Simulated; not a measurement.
The numbers below are computed, except where a source is named.
Question: Species: Pa3+. Configuration: [Rn] 5f2 (the NIST ground configuration). Level of theory: scalar-relativistic Kohn-Sham, PBEsol, spin-polarised, spherical densities, finite nucleus; open shells are filled with parallel spins first (spin-orbit coupling, left out, can overturn this in heavy ions); Fermi nuclear charge, rms radius 5.6995 fm (a radial shooting solver on a logarithmic mesh with Libxc functionals). Some entries of the table are withheld. Estimate them.

orbital,occ.,eigenvalue (hartree),r(max) (bohr)
1s down,1,-4148.059,0.008293
1s up,1,-4148.059,0.008293
2s up,1,-773.1188,0.04915
2s down,1,-773.1187,0.04915
2p up,3,-645.3666,0.04185
2p down,3,-645.3665,0.04185
3s up,1,-195.0625,0.1390
3s down,1,-195.0567,0.1390
3p up,3,-159.4762,0.1414
3p down,3,-159.4702,0.1414
3d up,5,-127.9497,0.1155
3d down,5,-127.9450,0.1155
4s up,1,-49.92326,0.3097
4s down,1,-49.91921,0.3097
4p up,3,-38.28501,0.3305
4p down,3,-38.28152,0.3305
4d up,5,-26.35668,0.3337
4d down,5,-26.35291,0.3337
4f up,7,-13.64511,0.2906
4f down,7,-13.63931,0.2907
5s up,1,-11.63793,0.6464
5s down,1,-11.61776,0.6461
5p up,3,-8.06490,0.7181
5p down,3,-8.03750,0.7175
5d up,5,-4.25556,0.8158
5d down,5,-4.21953,0.8146
6s up,1,-2.51370,1.382
6s down,1,-2.47151,1.383
6p up,3,-1.64381,1.643
6p down,3,-1.60910,1.647
5f up,2,-0.91124,(1)
5f down,0,-0.87130,(2)

Answer: 
(1) 5f up r(max) (bohr): 1.109
(2) 5f down r(max) (bohr): 1.107

Timing: the run behind this took 0.34 s of wall time on one thread (processor not recorded).
